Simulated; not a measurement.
Polarisability of the berkelium ion Bk2+, [Rn] 5f9, at imaginary frequency. Method: scalar-relativistic Kohn-Sham, exchange-only LDA, spin-unpolarised, spherical densities, finite nucleus; Fermi nuclear charge, rms radius 5.82 fm (estimated from 0.836 A^(1/3) + 0.57 fm); computed with a radial shooting solver on a logarithmic mesh with Libxc functionals. Response by self-consistent Sternheimer equations with the Hartree and adiabatic exchange-only LDA kernel, the relativistic mass of each level held fixed and spin-orbit coupling left out.

| w (hartree) | alpha1(iw) (bohr^3) |
|---|---|
| 0.00266 | 13.07 |
| 0.0143 | 13.05 |
| 0.0360 | 12.89 |
| 0.0697 | 12.45 |
| 0.118 | 11.61 |
| 0.186 | 10.46 |
| 0.280 | 9.274 |
| 0.413 | 8.144 |
| 0.605 | 6.962 |
| 0.892 | 5.590 |
| 1.35 | 4.047 |
| 2.12 | 2.541 |
| 3.59 | 1.319 |
| 6.94 | 0.5085 |
| 17.5 | 0.1145 |

Static values: alpha1 = 13.08 bohr^3 (1.938 angstrom^3; uncoupled 34.93). C6 = 90.55, triple-dipole C9 = 710.0 atomic units. One-pole (London) frequency 4 C6 / (3 alpha1^2) = 0.706 hartree, against 0.600 for minus the highest occupied eigenvalue.

Cost: the run behind this took 1.4 s (wall time) on one thread (processor not recorded).
